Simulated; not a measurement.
S3+, configuration [Ne] 3s2 3p0.5 4p0.5 (fractional occupations, a model configuration). All-electron calculation, non-relativistic Kohn-Sham, TPSS, spin-polarised, spherical densities, point nucleus; open shells are filled with parallel spins first; meta-GGA in the generalised Kohn-Sham scheme. Program: a radial shooting solver on a logarithmic mesh with Libxc functionals.

Normalised radial functions P(r) = r R(r), r in bohr:

r         2s down  2p down
0.006029   0.1875   0.0045
0.008923   0.2646   0.0096
0.01321    0.3647   0.0204
0.0197     0.4873   0.0431
0.02916    0.6110   0.0877
0.04315    0.6975   0.1726
0.06386    0.6718   0.3235
0.0945     0.4340   0.5657
0.141     -0.0969   0.9049
0.2086    -0.8137   1.2545
0.3088    -1.3984   1.4504
0.457     -1.4536   1.3114
0.6763    -0.9569   0.8564
1.001     -0.3609   0.3554
1.493     -0.0639   0.0775
2.21      -0.0041   0.0069
3.27      -0.0001   0.0002
4.84      0.0000   0.0000
7.163     0.0000   0.0000
10.69     0.0000   0.0000

2s down: eigenvalue -258.23 eV, 1 radial node at r = 0.133 bohr, <r> = 0.478 bohr, 90 % of the charge inside 0.748 bohr. 2p down: eigenvalue -203.31 eV, 0 radial nodes, <r> = 0.441 bohr, 90 % of the charge inside 0.733 bohr.

Time and hardware: the calculation behind this needed 0.15 s of wall time on one thread (processor not recorded).
